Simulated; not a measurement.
Reactions of CH5FO3Si, SMILES `O[Si](O)(O)CF`.

Program: an electronic-structure code. Geometries: PBE0-D4/def2-TZVP. ΔE: electronic, gas phase. CCSD(T)/CBS adds triple-zeta CCSD(T) − MP2 to the extrapolated MP2 energy (def2 sets, frozen cores). This one scheme is used for every species. One conformer a species, not always the lowest.

```tsv
reaction	HF/CBS(def2) (kcal/mol)
`O[Si](O)(O)CF` + `F[SiH]1[CH2][AlH]1` → `O[Si](O)(F)CF` + `O[SiH]1[CH2][AlH]1`	-0.3
`O[Si](O)(O)CF` + `OC(F)F` → `O[SiH](O)O` + `FCOC(F)F`	6.2
`O[Si](O)(O)CF` + `C=NC` → `O[SiH](O)CF` + `C/N=C/O`	32.6
`O[Si](O)(O)CF` + `[OH][AlH2]` → `O[Si](O)(O)[O][AlH2]` + `CF`	-44.1
```

**Question.** Give the CCSD(T)/CBS values in the same order. (An estimate is asked.)

**Answer.** Computed: 0.6, 10.1, 32.8, -37.3 kcal/mol.

Largest T1 diagnostic: 0.013, for `F[SiH]1[CH2][AlH]1`.

Wall-clock times of runs on species here: PBE0-D4/def2-TZVP vibrational analysis (10 runs), 7.5 s to 6 min each. They ran on 2 to 4 threads of various AMD EPYC, Arm Neoverse and Intel Xeon processors (where recorded). Some shared hosts; development build.
